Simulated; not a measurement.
Relaxation path of [SiH2(Me)2]+ (intended: bonds 6 C–H, 2 C–Si, 2 H–Si) (every atom displaced at random, sigma 0.40 A). Level of theory: B3LYP (VWN5)/def2-TZVP, unrestricted.

```xyz
11

Si     0.2970    -0.6288    -0.7879
C      1.3438     0.1224    -0.1707
C     -1.1672    -0.0378     0.0467
H      1.3460    -2.1273    -0.0787
H     -0.3072    -0.6044    -1.8932
H      1.1407     1.6202     0.4181
H      2.1534     0.1914    -0.9385
H      1.1284     0.5756     1.2477
H     -1.7870    -0.9761     0.1148
H     -2.5381     1.5172     1.1696
H     -1.6098     0.3477     0.8721
```
Charge +1, spin multiplicity 2.

Energy above the end point at the optimiser's evaluations (trial steps that it rejected included):

```
evaluation | kcal/mol
        1 | ############################## 333.72
        3 | ########### 117.12
        4 | ####### 72.82
        6 | ##### 58.07
        8 | ##### 55.67
       10 | ##### 50.56
       11 | #### 45.72
       13 | ## 27.20
       15 | # 12.38
       17 |  1.72
       18 |  0.93
       20 |  0.28
       22 |  0.24
       23 |  0.23
       25 |  0.21
       27 |  0.17
       29 |  0.29
       30 |  0.19
       32 |  0.13
       34 |  0.11
       35 |  0.09
       37 |  0.06
       39 |  0.07
       41 |  0.02
       42 |  0.01
       44 |  0.00
       46 |  0.00
       48 |  0.00
       49 |  0.00
       51 |  0.00
```

Distances along the way (Å):

```
evaluation  H10–H11  Si1–H5  C3–H10  C3–H5
----------  -------  ------  ------  -----
1              1.52    1.26    2.36   2.20
11             2.42    1.58    3.48   1.89
21             3.28    2.40    4.01   1.10
31             3.08    2.40    4.01   1.10
41             2.61    2.41    3.68   1.10
51             2.53    2.42    3.62   1.10
```

Outcome: it ends as a complex of C2H7Si + H (closest contact H10···H11 2.5 Å, total charge +1); minimum of the loosely bound pieces (C1, close to Cs). Which piece holds the charge and spin is not read from the run. Distances between the pieces and their soft modes are only loosely converged. Another start of this set ends 21.1 kcal/mol lower at this level (CH5Si + CH3, closest contact Si···C 2.27 Å; Cs). <S²> = 0.75.
